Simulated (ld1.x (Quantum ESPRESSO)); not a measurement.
## How hard is this ruthenium (Ru) TM potential?

- Element: Ru
- Generator: ld1.x (Quantum ESPRESSO) 7.5
- Type: norm-conserving Troullier–Martins (Kleinman–Bylander form)
- Functional: LDA (PZ)
- Relativity: scalar-relativistic
- Frozen core: [Kr]
- Valence charge: 8
- Reference configuration: 4d7.5 5s0.5 5p0
- Partial waves: 5s (bound): rc 2.45 bohr; 5p (bound, empty): rc 3.55 bohr; 4d (bound): rc 2.15 bohr; 4f channel at 0.35 Ry: rc 3.35 bohr
- Local potential: all-electron potential smoothed inside 2.85 bohr (lloc = -1)
- Core correction: a·sin(br)/r model core inside 1.65 bohr

The pseudo-atom Hamiltonian at the reference potential is diagonalised in spherical Bessel functions j_l(qr) that vanish at 20 bohr, with q² up to the cutoff. All-electron valence levels (Ry): 5s -0.3005, 5p -0.0598, 4d -0.3190.

How do the lowest levels (Ry) of each channel move with the cutoff, and are there ghosts?

```
cutoff (Ry)     s #1    s #2     p #1     d #1    f #1    f #2  Σ f·Δε (mRy)
          8  -0.2984  0.0147  -0.0597   0.0539  0.1107  0.2365        2797.4
         15  -0.3000  0.0145  -0.0597   0.0008  0.1107  0.2365        2398.7
         21  -0.3004  0.0144  -0.0598  -0.1859  0.1107  0.2365         997.9
         35  -0.3005  0.0144  -0.0598  -0.3126  0.1107  0.2365          47.6
         45  -0.3005  0.0144  -0.0598  -0.3187  0.1107  0.2365           1.9
         60  -0.3005  0.0144  -0.0598  -0.3189  0.1107  0.2365           0.6
        400  -0.3005  0.0144  -0.0598  -0.3190  0.1107  0.2365           0.0
```

Result: no extra level below or beside the all-electron valence levels (s, p, d, f tested); 10 mRy is reached at 40 Ry and 1 mRy at 50 Ry.

Its largest configuration-test error is -1474 meV.

Cost: the run behind this took 2.4 s (wall time) on one thread (processor not recorded).
